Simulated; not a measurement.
Computed with an electronic-structure code on PBE0-D4/def2-TZVP structures; ΔE is electronic, products minus reactants. CCSD(T)/CBS is the MP2 limit (def2-TZVPP, def2-QZVPP) plus CCSD(T) − MP2 in def2-TZVPP, frozen cores. Functionals use def2-TZVPP. B3LYP here is the variant with VWN-RPA as its local correlation; programs differ in this. For Ge outer-core shells are correlated without core-valence functions, which leaves a few kJ/mol of doubt a bond. Scalar relativity is left out up to krypton. Each species was taken in one conformer, which may not be the lowest. Close contacts that the SMILES don't draw, and that count in the energies: S···B 2.10 Å in `B[Si](C)(F)S`; S···B 2.08 Å in `B[SiH](F)S`.

`B[Si](C)(F)S` + `[OH][GeH]([OH])[F]` → `C[O][GeH]([OH])[F]` + `B[SiH](F)S`  (substitution at a C–Si bond)

```tsv
level	ΔE (kcal/mol)	difference from CCSD(T)/CBS
PBE-D4	25.9	-0.7
PBE0-D4	26.6	0.0
B3LYP-D4	25.0	-1.6
ωB97M-V	26.4	-0.2
PBE	25.6	-1.0
r2SCAN	26.6	0.0
PBE0	26.2	-0.4
B3LYP	24.4	-2.2
HF/def2-TZVPP	23.2	-3.4
MP2/def2-TZVPP	27.6	1.0
CCSD/def2-TZVPP	25.6	-1.0
CCSD(T)/def2-TZVPP	25.8	-0.8
HF/def2-QZVPP	23.2	-3.4
MP2/def2-QZVPP	28.0	1.4
SCS-MP2/def2-QZVPP	26.1	-0.5
MP2/CBS(def2)	28.3	1.7
CCSD(T)/CBS	26.6	0
```

Largest T1 diagnostic among the species: 0.013.

In def2-TZVPP, CCSD(T) changes the Hartree–Fock value by +2.6 kcal/mol (the triples alone add +0.2 kcal/mol) and MP2 changes it by +4.3 kcal/mol.

CCSD(T)/CBS has its own doubt, a few kJ/mol and more with outer-core shells, so smaller differences from it don't rank the levels.

Wall-clock times of runs on species here (7 to 11 atoms): PBE-D4/def2-TZVPP single point (4 runs), 1.8 to 3.1 s each on 2 to 4 threads; CCSD(T)/def2-TZVPP single point (4 runs), 7 s to 3.7 min each on 2 to 4 threads, plus one NVIDIA H100 GPU for one of the runs. They ran on various AMD EPYC and Arm Neoverse processors (where recorded). Some hosts and some GPUs were shared, so the times are rough. The program was a development build.
